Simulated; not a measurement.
Isolated molecules relaxed with PBE0-D4/def2-TZVP; ΔE leaves out vibrations. CBS: MP2 limit from def2 TZ/QZ plus the TZ coupled-cluster correction, frozen cores. DFT in def2-TZVPP. B3LYP here is the variant with VWN-RPA as its local correlation; programs differ in this. HSE06 is defined as in plane-wave codes. For Br outer-core shells are correlated without core-valence functions, which leaves a few kJ/mol of doubt a bond. Scalar relativity is left out up to krypton. Each species was taken in one conformer, which may not be the lowest.

Consider the formal exchange of groups at a B–B bond: `BrBB1C=C1` + `FBr` → `BrB1C=C1` + `FBBr`.

```
             level  ΔE (kcal/mol)  difference from CCSD(T)/CBS
       LDA (SPW92)         -103.3                          2.7
            PBE-D4          -98.5                          7.5
         revPBE-D4          -97.3                          8.7
           BLYP-D4          -97.1                          8.9
         r2SCAN-D4         -104.6                          1.4
           PBE0-D4         -103.4                          2.6
          B3LYP-D4         -101.4                          4.6
          HSE06-D4         -103.5                          2.5
          BHLYP-D4         -106.7                         -0.7
      CAM-B3LYP-D4         -103.6                          2.4
           ωB97M-V         -104.4                          1.6
            B2PLYP         -105.0                          1.0
          PBE-QIDH         -109.0                         -3.0
               PBE          -98.7                          7.3
            revPBE          -97.6                          8.4
              BLYP          -97.3                          8.7
            r2SCAN         -104.7                          1.3
              PBE0         -103.6                          2.4
             B3LYP         -101.7                          4.3
           r2SCANh         -106.1                         -0.1
           r2SCAN0         -108.1                         -2.1
             HSE06         -103.7                          2.3
             BHLYP         -106.9                         -0.9
           LC-ωPBE         -104.2                          1.8
RPA@PBE/def2-TZVPP         -101.5                          4.5
       HF/def2-SVP         -117.0                        -11.0
      MP2/def2-SVP         -117.6                        -11.6
     CCSD/def2-SVP         -113.0                         -7.0
  CCSD(T)/def2-SVP         -112.4                         -6.4
     HF/def2-TZVPP         -111.7                         -5.7
    MP2/def2-TZVPP         -111.4                         -5.4
SCS-MP2/def2-TZVPP         -108.1                         -2.1
   CCSD/def2-TZVPP         -107.4                         -1.4
CCSD(T)/def2-TZVPP         -106.5                         -0.5
     HF/def2-QZVPP         -110.5                         -4.5
    MP2/def2-QZVPP         -110.7                         -4.7
SCS-MP2/def2-QZVPP         -107.5                         -1.5
      HF/CBS(def2)         -110.3                         -4.3
     MP2/CBS(def2)         -110.9                         -4.9
    CCSD/CBS(def2)         -106.9                         -0.9
       CCSD(T)/CBS         -106.0                            0
```

Largest T1 diagnostic among the species: 0.012.

At CCSD(T), def2-SVP lies −6.4 kcal/mol from the extrapolated value and def2-TZVPP −0.5 kcal/mol. From r2SCAN to r2SCAN0 (25 % exact exchange), in def2-TZVPP and without D4, ΔE moves by −3.4 kcal/mol. Leaving LDA and LC-ωPBE aside and taking each functional with its dispersion term where it has one, the values spread over 12.0 kcal/mol, from PBE-QIDH to BLYP-D4. LDA lies −4.6 kcal/mol from PBE without D4.

CCSD(T)/CBS has its own doubt, a few kJ/mol and more with outer-core shells, so smaller differences from it don't rank the levels.

Wall times of runs on species here (2 to 8 atoms): revPBE-D4/def2-TZVPP single point (4 runs), 0.4 to 1.8 s each; LC-wPBE/def2-TZVPP single point (4 runs), 0.5 to 3.7 s each; CAM-B3LYP-D4/def2-TZVPP single point (4 runs), 0.55 to 3.1 s each; B97M-V/def2-TZVPP single point (4 runs), 1.2 to 9 s each; MP2/def2-QZVPP single point (2 runs), 12 to 15 s each; PBE0-D4/def2-TZVP vibrational analysis (4 runs), 7 to 84 s each. They ran on 2 to 4 threads of various AMD EPYC, Arm Neoverse and Intel Xeon processors (where recorded). Some hosts were shared, so the times are rough. The program was a development build.
